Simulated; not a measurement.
Reactions of `N[SiH2]O[SiH2]N`.

Calculated with an electronic-structure code (gas phase, PBE0-D4/def2-TZVP geometries, no zero-point term in ΔE). CCSD(T)/CBS is the MP2 limit (def2-TZVPP, def2-QZVPP) plus CCSD(T) − MP2 in def2-TZVPP, frozen cores. DFT in def2-TZVPP. def2 core potentials past Kr. For Sn, Te outer-core shells are correlated without core-valence functions, which leaves a few kJ/mol of doubt a bond. Each species was taken in one conformer, which may not be the lowest. Close contacts that the SMILES don't draw, and that count in the energies: Cl···Al 2.61 Å in `[AlH2][NH][SiH2]CCl`.

```
                                                                              reaction  CCSD(T)/CBS(def2) (kJ/mol)
                               `N[SiH2]O[SiH2]N` + `NCSS` → `N[SiH2]SS` + `NCO[SiH2]N`                           ?
           `N[SiH2]O[SiH2]N` + `C[SiH](C)[TeH]` → `C[SiH2]O[SiH2]N` + `C[SiH](N)[TeH]`                          10
                 `N[SiH2]O[SiH2]N` + `BC[SiH](N)F` → `N[SiH2]C[SiH](N)F` + `BO[SiH2]N`                         -13
             `N[SiH2]O[SiH2]N` + `CC[CH2][AlH2]` → `N[SiH2]O[SiH3]` + `NCC[CH2][AlH2]`                         141
`N[SiH2]O[SiH2]N` + `[AlH2][NH][SiH2]CCl` → `N[SiH2]O[SiH](N)Cl` + `C[SiH2][NH][AlH2]`                           ?
                 `N[SiH2]O[SiH2]N` + `FB(F)[SiH3]` → `N[SiH2]B(F)F` + `N[SiH2]O[SiH3]`                           ?
       `N[SiH2]O[SiH2]N` + `[SiH3]C[O][SnH3]` → `N[SiH2]OC[SiH3]` + `N[SiH2][O][SnH3]`                          -3
             `N[SiH2]O[SiH2]N` + `C[SiH2]C(=O)O` → `N[SiH2]C(=O)O` + `C[SiH2]O[SiH2]N`                          12
       `N[SiH2]O[SiH2]N` + `C[SiH2][SiH](O)O` → `C[SiH2]O[SiH2]N` + `N[SiH2][SiH](O)O`                          15
                                                `N[SiH2]O[SiH2]N` → `N[SiH](O)N[SiH3]`                          43
```

Fill in the missing values. (Estimate.)

The calculation gave: `N[SiH2]O[SiH2]N` + `NCSS` → `N[SiH2]SS` + `NCO[SiH2]N`: +96.6 kJ/mol; `N[SiH2]O[SiH2]N` + `[AlH2][NH][SiH2]CCl` → `N[SiH2]O[SiH](N)Cl` + `C[SiH2][NH][AlH2]`: -179.1 kJ/mol; `N[SiH2]O[SiH2]N` + `FB(F)[SiH3]` → `N[SiH2]B(F)F` + `N[SiH2]O[SiH3]`: +28.2 kJ/mol.

Largest T1 diagnostic: 0.015, for `N[SiH2]C(=O)O`.

Wall-clock times of runs on species here (7 to 15 atoms): PBE0-D4/def2-TZVPP single point (26 runs), 1.2 to 9.5 s each on 2 to 4 threads, plus one NVIDIA H100 GPU for 2 of the runs; MP2/def2-QZVPP single point (26 runs), 4.3 to 39 s each on 2 to 4 threads, plus one NVIDIA H100 GPU for 3 of the runs; CCSD(T)/def2-TZVPP single point (26 runs), 6 s to 18 min each on 2 to 4 threads, plus one NVIDIA H100 GPU for 3 of the runs; PBE0-D4/def2-TZVP vibrational analysis (14 runs), 52 s to 3.2 min each on 2 to 4 threads. They ran on various AMD EPYC, Arm Neoverse and Intel Xeon processors (where recorded). Some hosts and some GPUs were shared with other jobs. The program was a development build.
